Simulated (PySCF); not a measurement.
C2H4BFO2, SMILES O[C@@H]1COB1F.

The structure is a stationary point at PBE0-D3(BJ)/def2-SVP. The structure was generated by enumeration; whether it is a known compound was not checked. Other conformers were not sampled.

Level of theory: PySCF with PBE0/def2-TZVP.

Gas-phase values at a fixed geometry.

| Item | Result |
|---|---|
| total energy | -353.59312 hartree |
| highest occupied level | -7.96 eV |
| lowest empty level | -0.27 eV |
| orbital gap | 7.69 eV |
| dipole moment | 1.16 D |
| quadrupole, principal values (traceless, Buckingham form, about the centre of nuclear charge) | -10.36, 0.80, 9.56 D·Å |
| mean static polarisability | 41.1 bohr³ (6.10 Å³) |
| polarisability, principal values | 36.4, 41.8, 45.2 bohr³ |
